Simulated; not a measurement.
The nobelium ion No13+, 89 electrons, occupied as [Hg] 5f7 6p1 7f1 (not the ground configuration). Calculated with a radial shooting solver on a logarithmic mesh with Libxc functionals: Dirac Kohn-Sham, PBE, spin-unpolarised, spherical densities, finite nucleus; open shells are shared between the two j in proportion to 2j + 1; Fermi nuclear charge, rms radius 5.9 fm (estimated from 0.836 A^(1/3) + 0.57 fm).

Radial electron density D(r) = 4 pi r^2 rho(r):

```
   r/bohr * D(r) (the largest magnitude, 202, reaches the edge; | marks zero)
 0.001999 |                      *
 0.002327 |                          *
 0.002731 |                              *
 0.003179 |                                 *
 0.003731 |                                     *
 0.004343 |                                        *
 0.005097 |                                           *
 0.005934 |                                            *
 0.006963 |                                             *
 0.008106 |                                             *
 0.009437 |                                            *
  0.01107 |                                          *
  0.01289 |                                        *
  0.01513 |                                       *
  0.01761 |                                       *
  0.02067 |                                          *
  0.02406 |                                              *
  0.02824 |                                                   *
  0.03287 |                                                      *
  0.03827 |                                                      *
  0.04491 |                                                   *
  0.05228 |                                               *
  0.06135 |                                            *
  0.07142 |                                             *
  0.08382 |                                                  *
  0.09758 |                                                      *
   0.1145 |                                                    *
   0.1333 |                                             *
   0.1552 |                                      *
   0.1821 |                                   *
    0.212 |                                      *
   0.2488 |                                        *
   0.2896 |                                    *
   0.3399 |                           *
   0.3957 |                  *
   0.4643 |              *
   0.5406 |              *
   0.6293 |             *
   0.7385 |          *
   0.8597 |       *
    1.009 |    *
    1.175 |  *
    1.378 |*
    1.605 |*
    1.883 *
    2.192 *
    2.552 *
    2.995 *
    3.486 *
    4.091 *
    4.763 *
    5.589 *
    6.507 *
```

D(r) has 5 maxima, at r = 0.00713, 0.0359, 0.102, 0.247, 3.07 bohr, and minima at 0.0155, 0.0633, 0.178, 2.19 bohr, inside which lie 2.13, 10.75, 30.25, 88.18 electrons.

Cost: the calculation behind this took 0.2 s of wall time on one thread (processor not recorded).
